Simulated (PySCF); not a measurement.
Intended: ClSe (SMILES Cl[Se]), doublet, at a GFN2-xTB geometry (the spin is typed, not shown lowest), HF/cc-pVDZ (PySCF).

The PySCF input:
```python
from pyscf import gto, scf

mol = gto.Mole()
mol.atom = '''
Se    0.00000000    0.00000000    0.77385300
Cl    0.00000000    0.00000000    1.40700545
'''
mol.basis = 'cc-pvdz'
mol.spin = 1
mol.verbose = 4
mol.build()

mf = scf.UHF(mol)
mf.kernel()
```

What the program printed (banner, timings and long lists left out):

```
PySCF version 2.14.0

[INPUT] verbose = 4
[INPUT] num. atoms = 2
[INPUT] num. electrons = 51
[INPUT] charge = 0
[INPUT] spin (= nelec alpha-beta = 2S) = 1
[INPUT] symmetry False subgroup None
[INPUT] Mole.unit = angstrom
[INPUT] Symbol           X                Y                Z      unit          X                Y                Z       unit  Magmom
[INPUT]  1 Se     0.000000000000   0.000000000000   0.773853000000 AA    0.000000000000   0.000000000000   1.462370230673 Bohr   0.0
[INPUT]  2 Cl     0.000000000000   0.000000000000   1.407005450000 AA    0.000000000000   0.000000000000   2.658854956270 Bohr   0.0

nuclear repulsion = 483.081804250714
number of shells = 11
number of NR pGTOs = 118
number of NR cGTOs = 45
basis = cc-pvdz
ecp = {}

******** <class 'pyscf.scf.uhf.UHF'> ********
method = UHF
initial guess = minao
damping factor = 0
level_shift factor = 0
DIIS = <class 'pyscf.scf.diis.CDIIS'>
diis_start_cycle = 1
diis_space = 8
diis_damp = 0
SCF conv_tol = 1e-09
SCF conv_tol_grad = None
SCF max_cycles = 50
direct_scf = True
direct_scf_tol = 1e-13
number electrons alpha = 26  beta = 25
Set gradient conv threshold to 3.16228e-05
init E= -2863.29724627486

cycle= 1 E= -2837.70450917639  delta_E= 25.6  |g|= 0.392  |ddm|= 6.82
cycle= 2 E= -2837.77594769988  delta_E= -0.0714  |g|= 0.103  |ddm|= 1.18
cycle= 3 E= -2837.78185777649  delta_E= -0.00591  |g|= 0.0299  |ddm|= 0.696
cycle= 4 E= -2837.78262471463  delta_E= -0.000767  |g|= 0.00797  |ddm|= 0.191
cycle= 5 E= -2837.78275565015  delta_E= -0.000131  |g|= 0.00268  |ddm|= 0.119
cycle= 6 E= -2837.78277446727  delta_E= -1.88e-05  |g|= 0.00105  |ddm|= 0.0366
cycle= 7 E= -2837.78277714424  delta_E= -2.68e-06  |g|= 0.000474  |ddm|= 0.00713
cycle= 8 E= -2837.78277783372  delta_E= -6.89e-07  |g|= 0.000128  |ddm|= 0.00483
cycle= 9 E= -2837.78277788151  delta_E= -4.78e-08  |g|= 2.65e-05  |ddm|= 0.00184
cycle= 10 E= -2837.78277788337  delta_E= -1.86e-09  |g|= 9.02e-06  |ddm|= 0.000257
cycle= 11 E= -2837.78277788363  delta_E= -2.66e-10  |g|= 3.02e-06  |ddm|= 0.00011
Extra cycle  E= -2837.78277788365  delta_E= -2.05e-11  |g|= 1.88e-06  |ddm|= 2e-05
converged SCF energy = -2837.78277788365  <S^2> = 0.76095278  2S+1 = 2.010923
```

Diagnose this run.

Atom 1 was placed far too close to atom 2. The run ends without an error, but with the wrong result: -2837.78278 Eh against -2859.30156 Eh for the correct input (21.52 Eh). Signs: nuclear repulsion 483.08 Eh in place of 144.92 Eh. Mend: move it back to a bonding distance.
```diff
 mol.atom = '''
-Se    0.00000000    0.00000000    0.77385300
+    Se   -0.00000000   -0.00000000   -0.70350273
```
